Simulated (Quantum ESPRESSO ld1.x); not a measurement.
Input file for ld1.x (Quantum ESPRESSO 7.5):

```
 &input
    atom='Po',
    iswitch=1,
    rel=1,
    lsd=1,
    dft='PZ',
    config='[Ar] 4s1 3d0 4p0',
    verbosity='high',
    prefix='ld1',
    max_out_wfc=37,
    file_charge='ld1.rho',
 /
```

Command: `OMP_NUM_THREADS=1 ld1.x < ld1.in > ld1.out`

It prints:

```
     Program LD1 v.7.5 starts

     --------------------------- All-electron run ----------------------------

     scalar relativistic calculation

     atomic number is 84.00
     dft =PZ   lsd =1 sic =0 latt =0  beta=0.20 tr2=1.0E-14
     Exchange-correlation= PZ
                           (   1   1   0   0   0   0   0)
     mesh =2131 r(mesh) = 100.40211 a.u. xmin = -8.00 dx = 0.00800
     1 Ry =  13.60569312 eV, c = 137.03599908

     n l     nl                  e(Ry)          e(Ha)          e(eV)
     1 0     1S 1( 1.00)   -7235.645899978   -3617.822949989 -98445.9776618
     2 0     2S 1( 1.00)   -1611.584143899    -805.792071949 -21926.7193038
     2 1     2P 1( 3.00)   -1431.521690913    -715.760845456 -19476.8448255
     3 0     3S 1( 1.00)    -627.658626426    -313.829313213  -8539.7306572
     3 1     3P 1( 3.00)    -575.438215265    -287.719107632  -7829.2357681
     4 0     4S 1( 1.00)    -327.785888038    -163.892944019  -4459.7542027
     3 2     3D 1( 0.00)    -533.833200511    -266.916600255  -7263.1707050
     4 1     4P 1( 0.00)    -306.902755767    -153.451377883  -4175.6247136
     1 0     1S 2( 1.00)   -7235.487892459   -3617.743946229 -98443.8278599
     2 0     2S 2( 1.00)   -1611.471492711    -805.735746355 -21925.1866063
     2 1     2P 2( 3.00)   -1431.417013728    -715.708506864 -19475.4206198
     3 0     3S 2( 1.00)    -627.453920739    -313.726960369  -8536.9454944
     3 1     3P 2( 3.00)    -575.224798178    -287.612399089  -7826.3320807
     4 0     4S 2( 0.00)    -326.684669478    -163.342334739  -4444.7713609
     3 2     3D 2( 0.00)    -533.645607337    -266.822803669  -7260.6183699
     4 1     4P 2( 0.00)    -305.796387259    -152.898193629  -4160.5718032

     final scf error:  6.7E-15 reached in  17 iterations

     Etot =  -34798.645486 Ry,  -17399.322743 Ha, -473459.691580 eV
     Total magnetization:    1.00 Bohr mag.

     Ekin =   40809.916744 Ry,   20404.958372 Ha,  555247.203599 eV
     Encl =  -78822.406092 Ry,  -39411.203046 Ha,-1072433.468502 eV
     Eh   =    3612.214454 Ry,    1806.107227 Ha,   49146.681349 eV
     Exc  =    -398.370592 Ry,    -199.185296 Ha,   -5420.108026 eV

     normalization and overlap integrals

     s(1S/1S) =  1.000000  <r> =   0.0155  <r2> =    0.0003  r(max) =   0.0095
     s(1S/2S) = -0.043543
     s(1S/3S) = -0.020295
     s(1S/4S) = -0.012158
     s(2S/2S) =  1.000000  <r> =   0.0649  <r2> =    0.0050  r(max) =   0.0549
     s(2S/3S) = -0.013238
     s(2S/4S) = -0.007445
     s(2P/2P) =  1.000000  <r> =   0.0591  <r2> =    0.0043  r(max) =   0.0460
     s(2P/3P) = -0.010299
     s(2P/4P) = -0.005623
     s(3S/3S) =  1.000000  <r> =   0.1589  <r2> =    0.0288  r(max) =   0.1503
     s(3S/4S) = -0.005857
     s(3P/3P) =  1.000000  <r> =   0.1585  <r2> =    0.0291  r(max) =   0.1491
     s(3P/4P) = -0.005106
     s(4S/4S) =  1.000000  <r> =   0.3007  <r2> =    0.1018  r(max) =   0.3016
     s(3D/3D) =  1.000000  <r> =   0.1408  <r2> =    0.0229  r(max) =   0.1192
     s(4P/4P) =  1.000000  <r> =   0.3062  <r2> =    0.1063  r(max) =   0.3089
     s(1S/1S) =  1.000000  <r> =   0.0155  <r2> =    0.0003  r(max) =   0.0095
     s(1S/2S) = -0.043542
     s(1S/3S) = -0.020299
     s(1S/4S) = -0.012176
     s(2S/2S) =  1.000000  <r> =   0.0649  <r2> =    0.0050  r(max) =   0.0549
     s(2S/3S) = -0.013241
     s(2S/4S) = -0.007455
     s(2P/2P) =  1.000000  <r> =   0.0591  <r2> =    0.0043  r(max) =   0.0460
     s(2P/3P) = -0.010302
     s(2P/4P) = -0.005629
     s(3S/3S) =  1.000000  <r> =   0.1589  <r2> =    0.0288  r(max) =   0.1503
     s(3S/4S) = -0.005867
     s(3P/3P) =  1.000000  <r> =   0.1585  <r2> =    0.0290  r(max) =   0.1491
     s(3P/4P) = -0.005113
     s(4S/4S) =  1.000000  <r> =   0.3004  <r2> =    0.1017  r(max) =   0.3016
     s(3D/3D) =  1.000000  <r> =   0.1407  <r2> =    0.0228  r(max) =   0.1192
     s(4P/4P) =  1.000000  <r> =   0.3059  <r2> =    0.1062  r(max) =   0.3089

     ------------------------ End of All-electron run ------------------------
```

Run on one thread of a shared host, so times are rough (Intel(R) Xeon(R) Processor @ 2.60GHz): 0.69 s of CPU time, 0.71 s wall, 17 iterations on 2131 mesh points.
